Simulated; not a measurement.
Ionisation ladder of selenium, from Se to Se21+. Each ion is in the ground configuration listed by NIST, and IE = E(next ion) - E(this ion). Method: Dirac Kohn-Sham, relativistic LDA (MacDonald-Vosko exchange, VWN5 correlation), spin-unpolarised, spherical densities, finite nucleus; open shells fill j = l - 1/2 first; Fermi nuclear charge, rms radius 4.14 fm; computed with a radial shooting solver on a logarithmic mesh with Libxc functionals.

species	configuration	E (hartree)	IE, Delta-SCF (eV)	-e(HOMO) (eV)	HOMO	<r> HOMO (bohr)	IE, NIST (eV)	kind	error (eV)
Se	[Ar] 3d10 4s2 4p4	-2424.56008	10.812	6.488	4p3/2	2.32	9.752	exp.	+1.060
Se+	[Ar] 3d10 4s2 4p3	-2424.16274	20.310	15.365	4p3/2	2.13	21.20	exp.	-0.886
Se2+	[Ar] 3d10 4s2 4p2	-2423.41636	31.453	25.952	4p1/2	1.96	31.70	exp.	-0.244
Se3+	[Ar] 3d10 4s2 4p1	-2422.26047	42.973	37.092	4p1/2	1.86	42.947	exp.	+0.026
Se4+	[Ar] 3d10 4s2	-2420.68125	69.002	62.124	4s1/2	1.59	68.3	semi-emp.	+0.702
Se5+	[Ar] 3d10 4s1	-2418.14549	82.840	75.929	4s1/2	1.53	81.83	exp.	+1.010
Se6+	[Ar] 3d10	-2415.10119	155.60	139.84	3d5/2	0.616	155.33	exp.	+0.3
Se7+	[Ar] 3d9	-2409.38288	188.48	171.71	3d5/2	0.594	184	theory	+4.5
Se8+	[Ar] 3d8	-2402.45633	223.31	205.58	3d5/2	0.574	219	theory	+4.3
Se9+	[Ar] 3d7	-2394.24966	260.02	241.36	3d5/2	0.556	255	theory	+5.0
Se10+	[Ar] 3d6	-2384.69409	298.53	278.98	3d5/2	0.539	291	theory	+7.5
Se11+	[Ar] 3d5	-2373.72336	338.78	318.37	3d5/2	0.524	343	theory	-4.1
Se12+	[Ar] 3d4	-2361.27332	382.12	360.79	3d3/2	0.508	383	theory	-0.9
Se13+	[Ar] 3d3	-2347.23058	425.88	403.73	3d3/2	0.496	426	theory	-0.1
Se14+	[Ar] 3d2	-2331.57972	471.26	448.30	3d3/2	0.484	473	theory	-1.7
Se15+	[Ar] 3d1	-2314.26128	518.21	494.48	3d3/2	0.472	517	theory	+1.2
Se16+	[Ar]	-2295.21738	651.02	628.78	3p3/2	0.506	651	semi-emp.	+0.5
Se17+	[Ne] 3s2 3p5	-2271.29274	696.04	673.40	3p3/2	0.499	693	semi-emp.	+2.6
Se18+	[Ne] 3s2 3p4	-2245.71360	741.82	718.81	3p3/2	0.493	740	semi-emp.	+2.0
Se19+	[Ne] 3s2 3p3	-2218.45223	788.29	764.94	3p3/2	0.486	798	semi-emp.	-9.7
Se20+	[Ne] 3s2 3p2	-2189.48317	845.04	821.13	3p1/2	0.475	846	semi-emp.	-0.8
Se21+	[Ne] 3s2 3p1	-2158.42866	893.13	869.03	3p1/2	0.469	887	semi-emp.	+6.1

Reference values: NIST Atomic Spectra Database (exp. = measured, semi-emp. = semi-empirical, theory = theoretical value adopted there). Errors are taken from the NIST values before rounding. The ionisation energy per charge of the ion left behind rises most, in proportion, at Se6+ ([Ar] 3d10), from 13.807 to 22.229 eV. Against the entries that are not theoretical the mean signed error is +0.7 % and the largest +10.9 %. Spin polarisation and multiplet splitting are left out, so open shells lie too high by an amount that depends on their filling.

Beside tabulated values, note that spin-unpolarised runs miss the spin-polarisation part of the exchange energy of open shells.

Cost: 23 timed runs behind this took 0.04 to 2.8 s of wall time each (median 0.07 s), on one thread (processor not recorded).
